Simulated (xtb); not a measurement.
Cl3Te (SMILES Cl[Te+](Cl)Cl), charge +1, singlet, geometry from GFN2-xTB. Base run: GFN2-xTB in xtb 6.7.1.

Geometry (Å):
```xyz
4

Te     0.0823     0.4356     0.2717
Cl     1.9048    -0.6141    -0.6066
Cl    -0.9159    -1.3043     1.3541
Cl    -1.2405     0.5858    -1.5784
```
Charge +1, spin multiplicity 1.
All else is at xtb's defaults.
Base energy -16.35886 Eh.

Each row names what was changed in the base input (with any setting that the change needs).

```csv
change,ΔE vs base (kcal/mol),SCF cycles
base,0.000,17
charge = 0; multiplicity = 2,-241.7,13
charge = 2; multiplicity = 4,595.2,26
charge = 1; multiplicity = 5,230.2,19
charge = 1; multiplicity = 3,107.1,18
charge = 2; multiplicity = 2,481.1,20
charge = 3; multiplicity = 1,1104.8,43
```

All states are at the same geometry, so the differences are vertical. In GFN-xTB differences between charges lack an empirical shift and aren't ionisation energies, and spin states lack spin polarisation.
